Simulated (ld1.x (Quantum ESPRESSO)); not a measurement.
# Pseudopotential generation for Es: TM, PBE, scalar-relativistic.

Input for ld1.x (Quantum ESPRESSO) 7.5:

```
&input
   title='Es', zed=99., rel=1, dft='PBE', iswitch=3,
   config='[Rn] 5f11 6d0 7s2 7p0',
   nld=4, rlderiv=4.20, eminld=-6.0, emaxld=5.0, deld=0.02
 /
 &inputp
   pseudotype=2, tm=.true., lloc=1,
   nlcc=.true., rcore=0.60,
   file_pseudopw='Es.UPF', file_wfcaegen='ae.wfc', file_wfcncgen='nc.wfc', file_beta='beta', file_chi='chi'
 /
4
6S  1  0   2.00   0.00  1.40  1.40  0.0
6D  3  2   0.00   0.00  3.85  3.85  0.0
5F  4  3  11.00   0.00  0.80  0.80  0.0
6P  2  1   6.00   0.00  2.00  2.00  0.0
 &test
   configts(1)='5f11 6s2 6p6 6d0 7s2 7p0'
 /
```

Command:

```bash
ld1.x < Es.in > Es.out
```

Output (shortened: banner, matrices, multipoles, cross overlaps and the repeated all-electron block are left out):

```
Program LD1 v.7.5
     --------------------------- All-electron run ----------------------------

     Es
     scalar relativistic calculation

     atomic number is 99.00
     dft =PBE   lsd =0 sic =0 latt =0  beta=0.20 tr2=1.0E-14
     Exchange-correlation= PBE
                           (   1   4   3   4   0   0   0)
     mesh =1297 r(mesh) =  99.97100 a.u. xmin = -7.00 dx = 0.01250
     1 Ry =  13.60569312 eV, c = 137.03599908

     n l     nl                  e(Ry)          e(Ha)          e(eV)
     1 0     1S 1( 2.00)    -10243.9417     -5121.9708   -139375.9267
     2 0     2S 1( 2.00)     -1971.1816      -985.5908    -26819.2914
     2 1     2P 1( 6.00)     -1587.6325      -793.8162    -21600.8400
     3 0     3S 1( 2.00)      -509.0104      -254.5052     -6925.4399
     3 1     3P 1( 6.00)      -404.4686      -202.2343     -5503.0753
     4 0     4S 1( 2.00)      -135.0118       -67.5059     -1836.9285
     4 1     4P 1( 6.00)      -101.0202       -50.5101     -1374.4492
     3 2     3D 1(10.00)      -324.7246      -162.3623     -4418.1031
     5 0     5S 1( 2.00)       -30.8437       -15.4219      -419.6504
     5 1     5P 1( 6.00)       -19.9996        -9.9998      -272.1089
     4 2     4D 1(10.00)       -70.6453       -35.3227      -961.1785
     6 0     6S 1( 2.00)        -4.2750        -2.1375       -58.1641
     5 2     5D 1(10.00)        -9.6629        -4.8315      -131.4707
     4 3     4F 1(14.00)       -39.7302       -19.8651      -540.5564
     6 1     6P 1( 6.00)        -1.8027        -0.9013       -24.5268
     5 3     5F 1(11.00)        -0.3329        -0.1664        -4.5288
     6 2     6D 1( 0.00)        -0.0460        -0.0230        -0.6255
     7 0     7S 1( 2.00)        -0.2946        -0.1473        -4.0081
     7 1     7P 1( 0.00)        -0.0625        -0.0313        -0.8505

     final scf error:  9.6E-17 reached in  34 iterations

     Etot =  -67662.049794 Ry,  -33831.024897 Ha, -920589.085576 eV

     Ekin =   82665.426439 Ry,   41332.713219 Ha, 1124720.424006 eV
     Encl = -174153.925354 Ry,  -87076.962677 Ha,-2369484.864536 eV
     Eh   =   24907.529813 Ry,   12453.764907 Ha,  338884.207089 eV
     Exc  =   -1081.080692 Ry,    -540.540346 Ha,  -14708.852134 eV

     normalization and overlap integrals

     s(1S/1S) =  1.000000  <r> =   0.0122  <r2> =    0.0002  r(max) =   0.0070
     s(2S/2S) =  1.000000  <r> =   0.0510  <r2> =    0.0031  r(max) =   0.0431
     s(2P/2P) =  1.000000  <r> =   0.0487  <r2> =    0.0029  r(max) =   0.0375
     s(3S/3S) =  1.000000  <r> =   0.1320  <r2> =    0.0200  r(max) =   0.1215
     s(3P/3P) =  1.000000  <r> =   0.1382  <r2> =    0.0222  r(max) =   0.1262
     s(4S/4S) =  1.000000  <r> =   0.2837  <r2> =    0.0908  r(max) =   0.2705
     s(4P/4P) =  1.000000  <r> =   0.3093  <r2> =    0.1086  r(max) =   0.2952
     s(3D/3D) =  1.000000  <r> =   0.1262  <r2> =    0.0186  r(max) =   0.1046
     s(5S/5S) =  1.000000  <r> =   0.5772  <r2> =    0.3723  r(max) =   0.5515
     s(5P/5P) =  1.000000  <r> =   0.6550  <r2> =    0.4814  r(max) =   0.6172
     s(4D/4D) =  1.000000  <r> =   0.3197  <r2> =    0.1175  r(max) =   0.2952
     s(6S/6S) =  1.000000  <r> =   1.2754  <r2> =    1.8199  r(max) =   1.1675
     s(5D/5D) =  1.000000  <r> =   0.7579  <r2> =    0.6523  r(max) =   0.6907
     s(4F/4F) =  1.000000  <r> =   0.3100  <r2> =    0.1117  r(max) =   0.2541
     s(6P/6P) =  1.000000  <r> =   1.6346  <r2> =    3.0247  r(max) =   1.4260
     s(5F/5F) =  1.000000  <r> =   1.1614  <r2> =    1.7071  r(max) =   0.8436
     s(6D/6D) =  1.000000  <r> =   4.1353  <r2> =   22.4206  r(max) =   2.4409
     s(7S/7S) =  1.000000  <r> =   3.8941  <r2> =   17.3128  r(max) =   3.2540
     s(7P/7P) =  1.000000  <r> =   6.4062  <r2> =   47.7518  r(max) =   5.1033

     ------------------------ End of All-electron run ------------------------

     --------------------- Generating NC pseudopotential ---------------------

      Generating local pot.: lloc=1, matching radius rcloc =   2.0000

      Computing core charge for nlcc:

       r > 0.60 : true rho core
       r < 0.60 : rho core = a sin(br)/r    a=  85.64  b=   3.64

      Integrated core pseudo-charge :  28.17

      Wfc   6S  rcut= 1.391  Using Troullier-Martins method

      Wfc   6D  rcut= 3.876  Using Troullier-Martins method

      Wfc   5F  rcut= 0.802  Using Troullier-Martins method

     ------------------- End of pseudopotential generation -------------------

     Computing logarithmic derivative in   4.20448

       Warning: n=3, l=1 expected 1 nodes, found 0
       Setting wfc to zero for this iteration
       (This warning will only be printed once per wavefunction)

     Computing logarithmic derivative in   4.20448
     Computing the partial wave expansion
     R is outside the sphere for l=    0 j= 0.00
       no projector for channel:   1
     R is outside the sphere for l=    2 j= 0.00
     R is outside the sphere for l=    3 j= 0.00

     ---------------------- Testing the pseudopotential ----------------------

     Es
     scalar relativistic calculation

     atomic number is 99.00   valence charge is 21.00
     dft =PBE   lsd =0 sic =0 latt =0  beta=0.20 tr2=1.0E-14
     mesh =1297 r(mesh) =  99.97100 xmin = -7.00 dx = 0.01250

     n l     nl             e AE (Ry)        e PS (Ry)    De AE-PS (Ry)
     4 3     5F   1(11.00)       -0.33286       -0.33188       -0.00099
     1 0     6S   1( 2.00)       -4.27498       -4.27503        0.00005
     2 1     6P   1( 6.00)       -1.80269       -1.80270        0.00001
     3 2     6D   1( 0.00)       -0.04597       -0.04597       -0.00000
     2 0     7S   1( 2.00)       -0.29459       -0.32206        0.02746  !
     3 1     7P   1( 0.00)       -0.06251       -0.06251        0.00000

     eps = 6.2E-15  iter = 15

     Etot =  -67662.049794 Ry,  -33831.024897 Ha, -920589.085576 eV
     Etotps =  -374.036331 Ry,    -187.018166 Ha,   -5089.023538 eV

     Ekin =     215.172958 Ry,     107.586479 Ha,    2927.577236 eV
     Encl =    -581.513467 Ry,    -290.756733 Ha,   -7911.893773 eV
     Ehrt =     271.795507 Ry,     135.897754 Ha,    3697.966265 eV
     Ecxc =    -123.878607 Ry,     -61.939303 Ha,   -1685.454308 eV
     (Ecc =     -83.782005 Ry,     -41.891003 Ha,   -1139.912253 eV)
     Epseu=    -155.612723 Ry,     -77.806362 Ha,   -2117.218958 eV

     ---------------------- End of pseudopotential test ----------------------
```

The potential misses its own reference levels by up to 0.4 eV. ld1.x takes every shell without a wave as core, so the model core holds the 7s electrons as well and exchange and correlation see them twice. This cancels in the reference configuration, but the file is broken for other ones, and its errors say nothing about a proper core correction.

Generation and configuration tests took about 3.4 s on one core of a shared server CPU.

Transferability test of the new file with ld1.x, input:

```
&input
   title='Es', zed=99., rel=1, dft='PBE', iswitch=2,
   config='[Rn] 5f11 6d0 7s2 7p0'
 /
 &test
   file_pseudo='Es.UPF', nconf=8,
   configts(1)='5f11 6s2 6p6 6d0 7s2 7p0',
   configts(2)='5f11 6s2 6p6 6d0 7s1 7p0',
   configts(3)='5f11 6s2 6p6 6d0 7s0 7p0',
   configts(4)='5f10 6s2 6p6 6d0 7s0 7p0',
   configts(5)='5f9 6s2 6p6 6d0 7s0 7p0',
   configts(6)='5f11 6s2 6p6 6d0 7s1 7p1',
   configts(7)='5f11 6s1 6p6 6d0 7s2 7p0',
   configts(8)='5f11 6s2 6p6 6d0 7s1.5 7p0'
 /
```

```bash
ld1.x < Es.test.in > Es.test.out
```

Pseudopotential blocks of its output, shortened (energy terms left out; the distinct warnings before each block abridged to one line each):

```
     Warning: n=3, l=1 expected 1 nodes, found 0
     ---------------------- Testing the pseudopotential ----------------------

     n l     nl             e AE (Ry)        e PS (Ry)    De AE-PS (Ry)
     4 3     5F   1(11.00)       -0.33286       -0.33188       -0.00099
     1 0     6S   1( 2.00)       -4.27498       -4.27503        0.00005
     2 1     6P   1( 6.00)       -1.80269       -1.80270        0.00001
     3 2     6D   1( 0.00)       -0.04597       -0.04597       -0.00000
     2 0     7S   1( 2.00)       -0.29459       -0.32206        0.02746  !
     3 1     7P   1( 0.00)       -0.06251       -0.06251        0.00000

     eps = 7.9E-15  iter = 15

     Etot =  -67662.049794 Ry,  -33831.024897 Ha, -920589.085576 eV
     Etotps =  -374.036331 Ry,    -187.018165 Ha,   -5089.023533 eV

     ---------------------- End of pseudopotential test ----------------------

          ---------------------- Testing the pseudopotential ----------------------

     n l     nl             e AE (Ry)        e PS (Ry)    De AE-PS (Ry)
     4 3     5F   1(11.00)       -0.82727       -0.85728        0.03001  !
     1 0     6S   1( 2.00)       -4.77282       -4.80303        0.03022  !
     2 1     6P   1( 6.00)       -2.29937       -2.32785        0.02848  !
     3 2     6D   1( 0.00)       -0.46540       -0.49285        0.02745  !
     2 0     7S   1( 1.00)       -0.69528       -0.76103        0.06575  !
     3 1     7P   1( 0.00)       -0.37707       -0.37707        0.00000

     eps = 5.2E-15  iter = 14

     Etot =  -67661.560071 Ry,  -33830.780036 Ha, -920582.422552 eV
     Etotps =  -373.500012 Ry,    -186.750006 Ha,   -5081.726549 eV
     dEtot_ae =       0.489723 Ry
     dEtot_ps =       0.536318 Ry,   Delta E=      -0.046595 Ry

     ---------------------- End of pseudopotential test ----------------------

          ---------------------- Testing the pseudopotential ----------------------

     n l     nl             e AE (Ry)        e PS (Ry)    De AE-PS (Ry)
     4 3     5F   1(11.00)       -1.39829       -1.46188        0.06360  !
     1 0     6S   1( 2.00)       -5.34865       -5.41014        0.06148  !
     2 1     6P   1( 6.00)       -2.87031       -2.92784        0.05753  !
     3 2     6D   1( 0.00)       -0.96080       -1.01609        0.05529  !
     2 0     7S   1( 0.00)       -1.14456       -1.25309        0.10853  !
     3 1     7P   1( 0.00)       -0.73333       -0.73333        0.00000

     eps = 5.4E-15  iter = 12

     Etot =  -67660.642798 Ry,  -33830.321399 Ha, -920569.942416 eV
     Etotps =  -372.496729 Ry,    -186.248365 Ha,   -5068.076189 eV
     dEtot_ae =       1.406996 Ry
     dEtot_ps =       1.539601 Ry,   Delta E=      -0.132605 Ry

     ---------------------- End of pseudopotential test ----------------------

          ---------------------- Testing the pseudopotential ----------------------

     n l     nl             e AE (Ry)        e PS (Ry)    De AE-PS (Ry)
     4 3     5F   1(10.00)       -2.48922       -2.56150        0.07228  !
     1 0     6S   1( 2.00)       -6.40609       -6.46771        0.06161  !
     2 1     6P   1( 6.00)       -3.84053       -3.89999        0.05946  !
     3 2     6D   1( 0.00)       -1.72349       -1.77091        0.04742  !
     2 0     7S   1( 0.00)       -1.78315       -1.93638        0.15322  !
     3 1     7P   1( 0.00)       -1.25099       -0.37530       -0.87569  !

     eps = 3.2E-15  iter = 16

     Etot =  -67658.706263 Ry,  -33829.353131 Ha, -920543.594507 eV
     Etotps =  -370.495693 Ry,    -185.247847 Ha,   -5040.850706 eV
     dEtot_ae =       3.343532 Ry
     dEtot_ps =       3.540637 Ry,   Delta E=      -0.197106 Ry

     ---------------------- End of pseudopotential test ----------------------

          Warning: n=3, l=2 expected 0 nodes, found 1
     Warning: n=4, l=3 expected 0 nodes, found 1
     ---------------------- Testing the pseudopotential ----------------------

     n l     nl             e AE (Ry)        e PS (Ry)    De AE-PS (Ry)
     4 3     5F   1( 9.00)       -3.69361       -3.77472        0.08111  !
     1 0     6S   1( 2.00)       -7.55474       -7.61538        0.06064  !
     2 1     6P   1( 6.00)       -4.88993       -4.95114        0.06121  !
     3 2     6D   1( 0.00)       -2.57713       -2.60853        0.03141  !
     2 0     7S   1( 0.00)       -2.48697       -2.70798        0.22101  !
     3 1     7P   1( 0.00)       -1.84124       -0.68919       -1.15205  !

     eps = 5.6E-15  iter = 14

     Etot =  -67655.619643 Ry,  -33827.809822 Ha, -920501.598912 eV
     Etotps =  -367.336024 Ry,    -183.668012 Ha,   -4997.861214 eV
     dEtot_ae =       6.430151 Ry
     dEtot_ps =       6.700307 Ry,   Delta E=      -0.270156 Ry

     ---------------------- End of pseudopotential test ----------------------

          BEWARE! Errors in PS-KS equations
     ---------------------- Testing the pseudopotential ----------------------

     n l     nl             e AE (Ry)        e PS (Ry)    De AE-PS (Ry)
     4 3     5F   1(11.00)       -0.47078       -0.85728        0.38650  !
     1 0     6S   1( 2.00)       -4.41585       -4.80303        0.38719  !
     2 1     6P   1( 6.00)       -1.94240       -2.32785        0.38545  !
     3 2     6D   1( 0.00)       -0.13877       -0.13877        0.00000
     2 0     7S   1( 1.00)       -0.37801       -0.76103        0.38302  !
     3 1     7P   1( 1.00)       -0.12144       -0.12144        0.00000

     eps = 6.8E-15  iter = 23

     Etot =  -67661.805595 Ry,  -33830.902797 Ha, -920585.763066 eV
     Etotps =  -373.621455 Ry,    -186.810728 Ha,   -5083.378862 eV
     dEtot_ae =       0.244200 Ry
     dEtot_ps =       0.414876 Ry,   Delta E=      -0.170676 Ry

     ---------------------- End of pseudopotential test ----------------------

          ---------------------- Testing the pseudopotential ----------------------

     n l     nl             e AE (Ry)        e PS (Ry)    De AE-PS (Ry)
     4 3     5F   1(11.00)       -1.21164       -1.19755       -0.01409  !
     1 0     6S   1( 1.00)       -5.14778       -5.14294       -0.00484
     2 1     6P   1( 6.00)       -2.61278       -2.61192       -0.00086
     3 2     6D   1( 0.00)       -0.62773       -0.62789        0.00016
     2 0     7S   1( 2.00)       -0.80479       -0.86146        0.05667  !
     3 1     7P   1( 0.00)       -0.43421       -0.43421        0.00000

     eps = 5.2E-15  iter = 16

     Etot =  -67657.356366 Ry,  -33828.678183 Ha, -920525.228225 eV
     Etotps =  -369.337697 Ry,    -184.668849 Ha,   -5025.095366 eV
     dEtot_ae =       4.693429 Ry
     dEtot_ps =       4.698634 Ry,   Delta E=      -0.005205 Ry

     ---------------------- End of pseudopotential test ----------------------

          ---------------------- Testing the pseudopotential ----------------------

     n l     nl             e AE (Ry)        e PS (Ry)    De AE-PS (Ry)
     4 3     5F   1(11.00)       -0.56908       -0.58330        0.01422  !
     1 0     6S   1( 2.00)       -4.51270       -4.52770        0.01501  !
     2 1     6P   1( 6.00)       -2.04019       -2.05440        0.01421  !
     3 2     6D   1( 0.00)       -0.24377       -0.25721        0.01344  !
     2 0     7S   1( 1.50)       -0.48776       -0.53371        0.04596  !
     3 1     7P   1( 0.00)       -0.21132       -0.21132        0.00000

     eps = 9.1E-15  iter = 15

     Etot =  -67661.855021 Ry,  -33830.927510 Ha, -920586.435544 eV
     Etotps =  -373.823110 Ry,    -186.911555 Ha,   -5086.122512 eV
     dEtot_ae =       0.194774 Ry
     dEtot_ps =       0.213221 Ry,   Delta E=      -0.018447 Ry

     ---------------------- End of pseudopotential test ----------------------
```
